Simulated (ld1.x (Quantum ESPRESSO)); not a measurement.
## Mg: PAW pseudisation with PBE, scalar-relativistic reference atom.

```json
{
  "Element": "magnesium",
  "Generator": "ld1.x (Quantum ESPRESSO) 7.5",
  "Type": "PAW",
  "Functional": "PBE",
  "Relativity": "scalar-relativistic",
  "Frozen core": "[He]",
  "Valence charge": "10",
  "Reference configuration": "2s2 2p6 3s2 3p0",
  "Partial waves": "2s (bound): rcut 0.95, rcutus 1.05 bohr; 3s (bound): rcut 0.95, rcutus 1.05 bohr; 2p (bound): rcut 1.10, rcutus 1.45 bohr; 3p (bound, empty): rcut 1.10, rcutus 1.45 bohr",
  "Local potential": "all-electron potential smoothed inside 1.25 bohr (lloc = -1)",
  "Core correction": "a·sin(br)/r model core, default radius (ld1.x builds one for every PAW set, though the input has nlcc=.false.)",
  "Augmentation charge": "GAUSS, radius 0.95 bohr"
}
```

All-electron outer shells of the reference configuration (PBE, scalar-relativistic, ld1.x):

```json
{"shell": "1s", "level (eV)": "-1259.65", "outermost node (bohr)": "–", "outermost maximum (bohr)": "0.09"}
{"shell": "2s", "level (eV)": "-79.85", "outermost node (bohr)": "0.18", "outermost maximum (bohr)": "0.54"}
{"shell": "2p", "level (eV)": "-46.61", "outermost node (bohr)": "–", "outermost maximum (bohr)": "0.48"}
{"shell": "3s", "level (eV)": "-4.70", "outermost node (bohr)": "0.90", "outermost maximum (bohr)": "2.56"}
{"shell": "3p", "level (eV)": "-1.33", "outermost node (bohr)": "0.96", "outermost maximum (bohr)": "3.46"}
```

Q: Estimate the cutoffs (Ry, on a coarse ladder) from which the occupation-weighted sum of valence levels, in a spherical-Bessel basis at the reference potential, stays within 10 and 1 mRy of its value at 400 Ry.

A: 50 Ry and 90 Ry.

Q: Does the potential have ghost states?

A: No extra level below or beside the all-electron valence levels (s, p, d, f tested).

Q: Is the overlap operator S = 1 + Σ q|β⟩⟨β| positive definite (Bessel basis up to 400 Ry)?

A: Yes: its lowest eigenvalue is 0.12 (p channel).

Test run stopped at test 1 of 7 (negative rho).

Cost: the calculation behind this needed 0.59 s of wall time on one thread (processor not recorded).
